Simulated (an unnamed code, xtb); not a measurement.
Species: C$_{2}$H$_{4}$N, charge 0, multiplicity 2. SMILES: N(C)=[CH]

Atoms: C1, N2, C3, H4, H5, H6, H7. Bonds: C1-N2, C1-H4, C1-H5, C1-H6, N2-C3, C3-H7.

Optimised bond lengths (Å) and angles (degrees) at several levels: GFN-FF with xtb; HF/def2-TZVP with the unnamed code; SVWN5/def2-TZVP with the unnamed code; r2SCAN/def2-TZVP with the unnamed code; PBE0/def2-TZVP with the unnamed code; wB97X-V/def2-TZVP with the unnamed code; MP2/def2-TZVP with the unnamed code.

| coordinate | GFN-FF | HF/def2-TZVP | SVWN5/def2-TZVP | r2SCAN/def2-TZVP | PBE0/def2-TZVP | wB97X-V/def2-TZVP | MP2/def2-TZVP |
|---|---|---|---|---|---|---|---|
| C1-N2 | 1.389 | 1.450 | 1.424 | 1.449 | 1.441 | 1.454 | 1.445 |
| C1-H4 | 1.089 | 1.082 | 1.102 | 1.092 | 1.092 | 1.092 | 1.089 |
| C1-H6 | 1.090 | 1.084 | 1.106 | 1.094 | 1.094 | 1.094 | 1.091 |
| N2-C3 | 1.312 | 1.219 | 1.223 | 1.227 | 1.222 | 1.223 | 1.206 |
| C3-H7 | 1.031 | 1.081 | 1.108 | 1.097 | 1.096 | 1.097 | 1.100 |
| N2-C1-H4 | 109.9 | 108.6 | 109.3 | 108.7 | 108.8 | 108.7 | 109.1 |
| N2-C1-H6 | 110.3 | 112.9 | 112.3 | 112.4 | 112.4 | 112.0 | 110.7 |
| H4-C1-H5 | 108.9 | 107.8 | 106.9 | 107.5 | 107.4 | 107.9 | 108.4 |
| H4-C1-H6 | 108.8 | 109.4 | 109.5 | 109.8 | 109.6 | 109.7 | 109.8 |
| C1-N2-C3 | 123.7 | 123.0 | 129.9 | 127.0 | 127.7 | 127.1 | 133.2 |
